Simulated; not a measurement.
All-electron atom: U16+ in [Xe] 4f14 5d8. All-electron calculation, non-relativistic Kohn-Sham, LB94 model potential, spin-polarised, spherical densities, point nucleus; open shells are filled with parallel spins first (spin-orbit coupling, left out, can overturn this in heavy ions); relativity is left out, which matters for an element this heavy. Program: a radial shooting solver on a logarithmic mesh with Libxc functionals.

Unscreened Slater integrals over Kohn-Sham orbitals (hartree). They are taken over the spin-up orbitals.

F0(5d,5d): 1.0856
F2(5d,5d): 0.58064
F4(5d,5d): 0.39920
F0(5d,5p): 1.1262
F2(5d,5p): 0.60228
G1(5d,5p): 0.76454
G3(5d,5p): 0.48655
F0(5d,5s): 1.1433
G2(5d,5s): 0.59335
F0(5p,5p): 1.1733
F2(5p,5p): 0.63586
F0(5p,5s): 1.1932
G1(5p,5s): 0.83026
F0(5s,5s): 1.2145

Derived for the open shells (J is the average intra-shell exchange parameter used in DFT+U). 5d: Racah B = F2/49 - 5 F4/441 = 0.007324 hartree, C = 35 F4/441 = 0.03168 hartree, C/B = 4.33, F4/F2 = 0.688, J = (F2 + F4)/14 = 0.06999 hartree.

The run behind this needed 0.22 s (wall time) on one thread (processor not recorded).
